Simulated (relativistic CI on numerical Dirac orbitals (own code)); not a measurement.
## What each ingredient does to the levels of Es⁴⁰⁺

Base calculation: Dirac-Coulomb-Breit CI, orbitals from a KLI potential per configuration, a model potential for QED, unscaled Slater integrals.

Configuration list (outside the closed core [Ar] 3d10): 4s²4p⁶4d¹⁰4f¹³, 4s²4p⁶4d⁹4f¹⁴, 4s²4p⁶4d¹⁰4f¹²5s, 4s²4p⁶4d¹⁰4f¹¹5s², 4s²4p⁶4d¹⁰4f¹²5p, 4s²4p⁵4d¹⁰4f¹⁴, 4s²4p⁶4d¹⁰4f¹¹5s5p, 4s²4p⁶4d¹⁰4f¹²5d, 4s²4p⁶4d¹⁰4f¹¹5p², 4s²4p⁶4d¹⁰4f¹¹5s5d, 4s²4p⁶4d⁹4f¹²5s², 4s4p⁶4d¹⁰4f¹⁴, 4s²4p⁶4d⁸4f¹⁴5s, 4s²4p⁶4d⁹4f¹³5p, 4s²4p⁶4d¹⁰4f¹²6s, 4s²4p⁶4d¹⁰4f¹²5g. Levels of other configurations are missing.

The lowest level and the first level of each name with at least 55 % of one term (blank where a level has no safe partner in the second run):

```
                   Level  Base (eV)  Shift (eV)
   4s²4p⁶4d¹⁰4f¹³ ²F°7/2      0.000       0.000
   4s²4p⁶4d¹⁰4f¹³ ²F°5/2     18.293     -18.293
 4s²4p⁶4d¹⁰4f¹²5s ⁴H13/2    263.257    +210.921
 4s²4p⁶4d¹⁰4f¹²5s ²H11/2    265.041            
  4s²4p⁶4d¹⁰4f¹²5s ⁴F9/2    265.361            
  4s²4p⁶4d¹⁰4f¹²5s ⁴H9/2    281.597            
 4s²4p⁶4d¹⁰4f¹²5s ⁴H11/2    281.638            
  4s²4p⁶4d¹⁰4f¹²5s ⁴F7/2    283.391    +193.313
  4s²4p⁶4d¹⁰4f¹²5s ⁴F5/2    284.594            
  4s²4p⁶4d¹⁰4f¹²5s ⁴P5/2    290.069            
 4s²4p⁶4d¹⁰4f¹²5s ²I13/2    291.882    +194.587
 4s²4p⁶4d¹⁰4f¹²5s ²I11/2    291.986    +194.482
  4s²4p⁶4d¹⁰4f¹²5s ⁴P3/2    293.896    +192.273
  4s²4p⁶4d¹⁰4f¹²5s ²P1/2    295.186    +193.083
  4s²4p⁶4d¹⁰4f¹²5s ⁴H7/2    300.556            
  4s²4p⁶4d¹⁰4f¹²5s ²S1/2    320.903    +181.336
4s²4p⁶4d¹⁰4f¹²5p ⁴G°11/2    348.387    +191.036
4s²4p⁶4d¹⁰4f¹²5p ²K°13/2    376.569            
4s²4p⁶4d¹⁰4f¹²5p ²H°11/2    377.422            
     4s²4p⁶4d⁹4f¹⁴ ²D5/2    414.233     -21.734
4s²4p⁶4d¹⁰4f¹²5p ⁴I°15/2    474.476     +67.206
4s²4p⁶4d¹⁰4f¹²5p ⁴H°13/2    477.966     +67.654
```

At this charge energies of transitions that change n are usually good to better than 1 %, and those within a shell (Δn = 0) to a few per cent.

Problem. One thing was changed in a second run, which moved the levels as shown. Which?
A. configuration mixing switched off
B. non-relativistic limit
C. only the first 3 configurations
D. QED terms removed
E. valence Slater integrals scaled by 0.9
F. Breit term removed

Solution. B. Non-relativistic limit. Without relativity the fine structure collapses and s electrons lose their extra binding.

LS names give the leading component of a level, which can be under half, so a name can repeat, a term be missing and a line seem to break the LS rules.

Of two timed runs behind this, the shorter took 1.7 s of wall time and the longer 2.3 s, on one thread (processor not recorded).
